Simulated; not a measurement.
Reactions of C$_{3}$H$_{6}$BFSi, SMILES `C=C=C([SiH3])BF`.

Gas-phase electronic energies from the program, PBE0-D4/def2-TZVP geometries. CCSD(T)/CBS is the MP2 limit (def2-TZVPP, def2-QZVPP) plus CCSD(T) − MP2 in def2-TZVPP, frozen cores. This one scheme is used for every species. Each species was taken in one conformer, which may not be the lowest.

(1) Order these by ΔE at CCSD(T)/CBS, lowest first. (Estimate.)
A. `C=C=C([SiH3])BF` → `C#C[SiH2]B(C)F`
B. `C=C=C([SiH3])BF` + SiH₄ → `FB[SiH3]` + `C=C=C[SiH3]`
C. `C=C=C([SiH3])BF` + `C=[N][AlH2]` → `C=NBF` + `C=C=[C]([AlH2])[SiH3]`
D. `C=C=C([SiH3])BF` + H₂O → `C=C=C(O)[SiH3]` + `BF`
E. `C=C=C([SiH3])BF` → `C=C1[SiH2]CB1F`

Largest T1 diagnostic: 0.015, for `C=[N][AlH2]`.

Answers

(1) E (-0.79 eV), C (-0.06 eV), A (+0.04 eV), B (+0.76 eV), D (+1.43 eV).

Wall-clock times of runs on species here: CCSD(T)/def2-TZVPP single point (12 runs), 0.3 s to 4.8 min each. They ran on 2 to 4 threads of various AMD EPYC and Arm Neoverse processors (where recorded). Some shared hosts; development build.
